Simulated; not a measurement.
The francium ion Fr3+, 84 electrons, occupied as [Hg] 6p4. All-electron calculation, scalar-relativistic Kohn-Sham, SCAN, spin-polarised, spherical densities, finite nucleus; open shells are filled with parallel spins first (spin-orbit coupling, left out, can overturn this in heavy ions); meta-GGA in the generalised Kohn-Sham scheme; Fermi nuclear charge, rms radius 5.6951 fm. Program: a radial shooting solver on a logarithmic mesh with Libxc functionals.

Radial electron density D(r) = 4 pi r^2 rho(r):

```
   r/bohr * D(r) (the largest magnitude, 167, reaches the edge; | marks zero)
0.0007774 |   *
 0.001045 |     *
 0.001405 |        *
 0.001889 |            *
  0.00254 |                 *
 0.003415 |                       *
 0.004592 |                              *
 0.006173 |                                    *
   0.0083 |                                       *
  0.01116 |                                       *
  0.01512 |                                    *
  0.02033 |                                   *
  0.02734 |                                         *
  0.03675 |                                                   *
  0.04941 |                                                      *
  0.06644 |                                              *
  0.08932 |                                           *
   0.1201 |                                                   *
   0.1615 |                                            *
   0.2171 |                              *
   0.2919 |                                   *
   0.3924 |                              *
   0.5276 |               *
   0.7093 |          *
   0.9536 |       *
    1.282 |   *
    1.724 | *
    2.318 |*
    3.116 *
    4.189 *
    5.632 *
```

D(r) has 4 maxima, at r = 0.00951, 0.0456, 0.127, 0.321 bohr, and minima at 0.0189, 0.0811, 0.228 bohr, inside which lie 1.86, 10.92, 30.06 electrons.

Timing: the run behind this needed 0.37 s of wall time on one thread (processor not recorded).
